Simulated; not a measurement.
NO$_{2}$, charge -1, singlet, geometry from GFN2-xTB (a state made from the parent by changing its charge) (a gas-phase anion); B3LYP/def2-SVP run with an electronic-structure code.

This input is right and runs as meant.

Here is a job for the program.
Input:
```yaml
crystal:
  periodic: [false, false, false]
  atoms:
    - {symbol: O, position_ang: [1.08426907, -0.21140789, -0.00015868]}
    - {symbol: N, position_ang: [0.00420718, 0.46024537, 0.01152242]}
    - {symbol: O, position_ang: [-1.08795035, -0.19130681, -0.00992344]}
basis:
  gaussian:
    orbitals: def2-SVP
hamiltonian:
  xc: b3lyp
total_charge: -1
```

It converges to -204.96360 Eh.

Edit:
```diff
   xc: b3lyp
-total_charge: -1
+total_charge: -1.5
```

### Question
Predict the outcome of the edited job.

### Answer
The charge isn't a whole number. The program stops before any SCF cycle: `Error: invalid value for 'total_charge': a molecule in open space takes a whole number`.

Edit:
```diff
 crystal:
-  periodic: [false, false, false]
+  periodic: [true, true, true]
   atoms:
```

### Question
What happens when this is run?

### Answer
periodic is set to true, but no lattice is given. The program stops before any SCF cycle: `Error: YAML parse error: error: line 2 column 3: crystal: missing field 'lattice' (a structure is typed as 'lattice' and 'atoms', a molecule's as 'atoms' in Å alone, or read from a run's directory, 'checkpoint')`.

Edit:
```diff
   xc: b3lyp
-total_charge: -1
```

### Question
What does the program do after this edit?

### Answer
With the line left out the charge is taken as 0, so the neutral NO$_{2}$ radical, a doublet, is computed. The run ends without an error, but with the wrong result: -204.88787 Eh against -204.96360 Eh for the correct input (47.52 kcal/mol). Signs: <S^2> 0.75 in place of 0.00.

Edit:
Input:
```diff
 hamiltonian:
-  xc: b3lyp
+  xc: bl3yp
 total_charge: -1
```

### Question
What does the program do after this edit?

### Answer
The functional is misspelt as bl3yp. The program stops before any SCF cycle: `Error: YAML parse error: error: line 11 column 7: hamiltonian.xc: unknown variant 'bl3yp', expected one of 'lda', 'lda-pw', 'pw92', 'pbe', 'pbesol', 'rpbe', 'revpbe', 'blyp', 'pbe0', 'revpbe0', 'b3lyp', 'b3lyp5', 'hse06', 'wpbeh', 'hiss', 'lc_wpbe', 'cam_b3lyp', ...`.
